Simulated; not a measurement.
```yaml
crystal:
  periodic: [true, true, true]
  atoms:
    - {symbol: O, position_ang: [-0.153139, -1.634767, 0.322925]}
    - {symbol: C, position_ang: [-0.214321, -0.307840, -0.229188]}
    - {symbol: F, position_ang: [-0.805977, -0.339418, -1.497047]}
    - {symbol: C, position_ang: [-1.123046, 0.508073, 0.673984]}
    - {symbol: F, position_ang: [-1.093543, 1.769031, 0.314650]}
    - {symbol: C, position_ang: [1.128895, 0.271717, -0.388353]}
    - {symbol: F, position_ang: [1.952794, -0.636293, -0.990772]}
    - {symbol: H, position_ang: [0.610382, -2.009816, -0.115124]}
    - {symbol: H, position_ang: [-0.752508, 0.394613, 1.715988]}
    - {symbol: H, position_ang: [-2.130959, 0.131021, 0.617710]}
    - {symbol: H, position_ang: [1.159148, 1.258442, -0.997063]}
    - {symbol: H, position_ang: [1.587646, 0.549165, 0.630104]}
basis:
  gaussian: {orbitals: ANO-RCC-VTZP}
hamiltonian: {xc: {name: SVWN5}}
output: {forces: true}
```

```sh
$ dft run in.yaml --threads 2 --pin off --events-out ev --progress --plain --max-ram 32768MiB --backend cuda --devices 0, --max-vram 18GiB
```

Shortened log:

```
Error: YAML parse error: error: line 2 column 3: crystal: missing field `lattice` (a structure is typed as `lattice` and `atoms`, a molecule's as `atoms` in Å alone, or read from a run's directory, `checkpoint`)
 --> <input>:2:3
  |
1 | crystal:
2 |   periodic: [true, true, true]
  |   ^ crystal: missing field `lattice` (a structure is typed as `lattice` and `atoms`, a molecule's as `atoms` in Å alone, or read from a run's directory, `checkpoint`)
3 |   atoms:
4 |     - {symbol: O, position_ang: [-0.153139, -1.634767, 0.322925]}
  |
```

(1) What is wrong with this run?

## Answers

(1) The molecule is marked periodic without a cell. The input was rejected before any iteration.
